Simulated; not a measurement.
A set of 12 reactions (atomization), with CCSD(T)/CBS values in kJ/mol:

```
                                                reaction      ΔE
                   `FC1C(F)(F)C1(F)F` → 3 C• + 5 F• + H•  3676.8
             `NC(O)(F)S` → C• + F• + 4 H• + N• + O• + S•  3205.6
  `FB(Cl)B1O[SiH]1F` → 2 B• + Cl• + 2 F• + H• + O• + Si•  3365.2
           `COC(F)(F)Cl` → 2 C• + Cl• + 2 F• + 3 H• + O•  3394.8
                       `CCC(F)S` → 3 C• + F• + 7 H• + S•  4497.4
       `O=[C]([AlH2])CBr` → Al• + Br• + 2 C• + 4 H• + O•  3127.5
             `C[C@H]1CC[C@@H](O)CC1` → 7 C• + 14 H• + O•  9043.9
        `C1=C[O][Cu-][O+]=C1` → 3 C• + Cu• + 3 H• + 2 O•  3844.2
`B[CH2][Al]([OH])[Cl]` → Al• + B• + C• + Cl• + 5 H• + O•  3702.8
                  `C=C(S)[SeH]` → 2 C• + 4 H• + S• + Se•  2783.8
              `C#[C][SnH2][O]C` → 3 C• + 6 H• + O• + Sn•  4028.2
   `CO/C(O)=C\C(=O)C(F)(F)F` → 5 C• + 3 F• + 5 H• + 3 O•  6918.9
```

Isolated molecules relaxed with PBE0-D4/def2-TZVP; ΔE leaves out vibrations. CCSD(T)/CBS is the MP2 limit (def2-TZVPP, def2-QZVPP) plus CCSD(T) − MP2 in def2-TZVPP, frozen cores. This one scheme is used for every species, atoms too. For atomizations the MP2-based limit and the directly extrapolated one differ by several kJ/mol either way, and by 10 to 25 for some Ge, Se and Sn compounds, so smaller differences from it don't rank the levels. DFT in def2-TZVPP. B3LYP here is the variant with VWN-RPA as its local correlation; programs differ in this. HSE06 is defined as in plane-wave codes. No spin–orbit coupling; open shells (•) take unrestricted orbitals. Spin–orbit coupling would lower the free atoms: a little for Al, B, C, Cl, F, O, S, Si; clearly for Br, Se; strongly for Sn. def2 core potentials past Kr. Bonds to Br, Cu, Se, Sn are less sure, by a few kJ/mol each and by 10 to 20 or more in all where they break to atoms, as the def2 sets lack core-valence functions. Scalar relativity is left out up to krypton. One conformer a species, not always the lowest. Close contacts that the SMILES don't draw, and that count in the energies: Br···Al 2.71 Å in `O=[C]([AlH2])CBr`.

Task: Give the mean, mean absolute and largest difference (level minus CCSD(T)/CBS, kJ/mol) for: revPBE-D4, BLYP-D4, r2SCAN0-D4, CAM-B3LYP-D4, ωB97M-V, B2PLYP, BLYP, r2SCAN, PBE0, B3LYP, r2SCAN0, HSE06, HF/def2-SVP, MP2/def2-QZVPP. (Estimate.)

Result: The calculation gave: 
| level | mean | mean absolute | largest |
| --- | --- | --- | --- |
| revPBE-D4 | 12.5 | 32.4 | 93.8 |
| BLYP-D4 | 7.1 | 30.3 | 80.8 |
| r2SCAN0-D4 | -67.4 | 67.4 | -131.1 |
| CAM-B3LYP-D4 | 16.9 | 23.2 | 58.8 |
| ωB97M-V | 18.8 | 22.4 | 47.4 |
| B2PLYP | -48.9 | 48.9 | -99.1 |
| BLYP | -47.0 | 48.2 | -174.1 |
| r2SCAN | 24.3 | 29.4 | 74.5 |
| PBE0 | 7.0 | 23.6 | 57.4 |
| B3LYP | -52.1 | 52.1 | -94.9 |
| r2SCAN0 | -74.7 | 74.7 | -143.5 |
| HSE06 | 12.3 | 26.4 | 63.5 |
| HF/def2-SVP | -1224.2 | 1224.2 | -2170.8 |
| MP2/def2-QZVPP | 73.4 | 73.4 | 195.8 |

The largest T1 diagnostic in the set is 0.025, for `C1=C[O][Cu-][O+]=C1` (customary mark 0.02).

CCSD(T)/CBS is a level of theory with its own doubt, and the functionals carry their triple-zeta basis error, so these figures describe this set and don't rank the functionals.

Wall-clock times of runs on species here (8 to 22 atoms): BLYP-D4/def2-TZVPP single point (12 runs), 1.4 to 7.5 s each on 2 to 4 threads, plus one NVIDIA H100 GPU for 2 of the runs; PBE0-D4/def2-TZVPP single point (12 runs), 2.3 to 6.5 s each on 2 to 4 threads, plus one NVIDIA H100 GPU for 2 of the runs; B3LYP-D4/def2-TZVPP single point (12 runs), 3.1 to 9 s each on 2 to 4 threads, plus one NVIDIA H100 GPU for 2 of the runs; B97M-V/def2-TZVPP single point (12 runs), 4.1 to 17 s each on 2 to 4 threads, plus one NVIDIA H100 GPU for 2 of the runs; MP2/def2-QZVPP single point (11 runs), 7.5 to 32 s each on 2 to 4 threads, plus one NVIDIA H100 GPU for 2 of the runs; PBE0-D4/def2-TZVP vibrational analysis (11 runs), 96 s to 3.8 min each on 4 threads, plus one NVIDIA H100 GPU for one of the runs. They ran on various AMD EPYC, Arm Neoverse and Intel Xeon processors. The hosts and some GPUs were shared with other jobs. The program was a development build.
